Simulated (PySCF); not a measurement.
A table of computed properties in which two entries of one column were swapped by mistake.

```
no.       species (SMILES)  level of the electronic properties  dipole moment  smallest rotational constant  HOMO energy  HOMO–LUMO gap
  1  C#Cc1ccpc(C(F)(F)F)c1                       PBE0/pcSseg-1         3.53 D                     1.540 GHz     -7.35 eV        4.83 eV
  2   CC/C=C(\C#N)C(F)(F)F                       PBE0/pcSseg-1         4.77 D                     0.713 GHz     -8.63 eV        6.61 eV
  3  C=C[Si]1(SCC(C)=O)CC1                       PBE0/pcSseg-1         3.45 D                     0.718 GHz     -5.84 eV        4.42 eV
  4         C[SiH2]OC(C)=O                 CAM-B3LYP/def2-SVPD         1.78 D                     0.439 GHz     -9.59 eV       10.66 eV
  5      [H]/N=C\C(C)=C\Cl                 CAM-B3LYP/def2-SVPD         1.42 D                     1.222 GHz     -8.74 eV        8.35 eV
  6    FC(F)(F)Cc1ccc[nH]1                      PBE0/def2-SVPD         2.07 D                     0.765 GHz     -6.35 eV        6.74 eV
  7      CC(=O)CSC1=C(F)C1                      PBE0/def2-SVPD         2.87 D                     0.793 GHz     -6.45 eV        5.42 eV
```

Geometries and rotational constants: GFN2-xTB. Species are written as SMILES; each is one conformer at its optimised geometry, gas phase, non-relativistic unless stated; the electronic structure was computed with PySCF and density fitting.

Dipoles, sizes and rotational constants follow the conformer. The torsions of the flexible species, by atom-mapped SMILES:
- `[CH:1]#[C:2][c:3]1[cH:4][cH:5][p:6][c:7]([C:8]([F:9])([F:10])[F:11])[cH:12]1`: P6–C7–C8–F9 121°
- `[CH3:1][CH2:2]/[CH:3]=[C:4](\[C:5]#[N:6])[C:7]([F:8])([F:9])[F:10]`: C1–C2–C3–C4 -118°, C3–C4–C7–F8 121°
- `[CH2:1]=[CH:2][Si:3]1([S:4][CH2:5][C:6]([CH3:7])=[O:8])[CH2:9][CH2:10]1`: C1–C2–Si3–S4 -10°, C2–Si3–S4–C5 -64°, Si3–S4–C5–C6 -47°, S4–C5–C6–C7 -114°
- `[CH3:1][SiH2:2][O:3][C:4]([CH3:5])=[O:6]`: C1–Si2–O3–C4 -65°, Si2–O3–C4–C5 180°
- `[H]/[N:4]=[CH:3]\[C:2]([CH3:1])=[CH:5]\[Cl:6]`: C1–C2–C3–N4 0°
- `[F:1][C:2]([F:3])([F:4])[CH2:5][c:6]1[cH:7][cH:8][cH:9][nH:10]1`: F1–C2–C5–C6 59°, C2–C5–C6–C7 -112°
- `[CH3:1][C:2](=[O:3])[CH2:4][S:5][C:6]1=[C:7]([F:8])[CH2:9]1`: C1–C2–C4–S5 48°, C2–C4–S5–C6 69°, C4–S5–C6–C7 6°

Question: Which two entries changed places?

Answer: The smallest rotational constant of rows 1 and 4. The true values are 0.439 GHz for `C#Cc1ccpc(C(F)(F)F)c1` (16 atoms, 94 electrons) and 1.540 GHz for `C[SiH2]OC(C)=O` (14 atoms, 56 electrons), the smallest and the largest in that column.

Question: Restore the column in rising order.

Answer: row 1: 0.439 GHz, row 2: 0.713 GHz, row 3: 0.718 GHz, row 6: 0.765 GHz, row 7: 0.793 GHz, row 5: 1.222 GHz, row 4: 1.540 GHz.

Question: Give the restored column in cm⁻¹.

Answer: row 1: 0.0147 cm⁻¹, row 2: 0.0238 cm⁻¹, row 3: 0.0239 cm⁻¹, row 4: 0.0514 cm⁻¹, row 5: 0.0408 cm⁻¹, row 6: 0.0255 cm⁻¹, row 7: 0.0264 cm⁻¹.

Wall time of the runs: TDDFT CAM-B3LYP/def2-SVPD (2 runs, 12 to 14 atoms), 21 to 24 s each; TDDFT PBE0/def2-SVPD (2 runs, 16 atoms), 63 to 71 s each; PBE0/pcSseg-1 NMR shielding (3 runs, 16 to 22 atoms), 29 s to 3.3 min each. They ran on one thread of various Arm Neoverse and Intel Xeon processors (where recorded). The times give a sense of scale, and aren't a controlled comparison. Some hosts were shared, so the times are rough.
